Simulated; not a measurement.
Reactions of H5InN2O, SMILES `[NH2][In]([NH2])[OH]`.

Computed with an electronic-structure code on PBE0-D4/def2-TZVP structures; ΔE is electronic, products minus reactants. CCSD(T)/CBS is the MP2 limit (def2-TZVPP, def2-QZVPP) plus CCSD(T) − MP2 in def2-TZVPP, frozen cores. This one scheme is used for every species, atoms too. No spin–orbit coupling; open shells (•) take unrestricted orbitals. Spin–orbit coupling would lower the free atoms: a little for O; strongly for In. def2 core potentials past Kr. For In outer-core shells are correlated without core-valence functions, so the limit isn't a true one: a few kJ/mol of doubt a bond, and 10 to 20 or more in all where bonds break to atoms. Each species was taken in one conformer, which may not be the lowest.

```csv
reaction,HF/CBS(def2) (kJ/mol),CCSD/CBS(def2) (kJ/mol),CCSD(T)/CBS(def2) (kJ/mol)
`[NH2][In]([NH2])[OH]` + H₂ → `[NH2][InH][OH]` + NH₃,-43,-22,-17
`[NH2][In]([NH2])[OH]` + `CNC` → `C[N](C)[In]([NH2])[OH]` + NH₃,18,4,2
`[NH2][In]([NH2])[OH]` → 5 H• + In• + 2 N• + O•,1749,2783,2842
`[NH2][In]([NH2])[OH]` + CH₄ → `[CH3][In]([NH2])[OH]` + NH₃,24,20,20
`[NH2][In]([NH2])[OH]` + `NC1=COC1` → `[NH2][In]([NH2])[NH2]` + `OC1=COC1`,46,47,47
`[NH2][In]([NH2])[OH]` + CH₃OH → `C[O][In]([NH2])[NH2]` + H₂O,10,4,3
```

Largest T1 diagnostic: 0.016, for `[NH2][InH][OH]`.

Wall times of runs on species here: PBE0-D4/def2-TZVP vibrational analysis (14 runs), 0.15 s to 7.2 min each. They ran on 2 to 4 threads of various AMD EPYC, Arm Neoverse and Intel Xeon processors (where recorded), plus one NVIDIA H100 GPU for one of the runs. Some shared hosts and GPUs; development build.
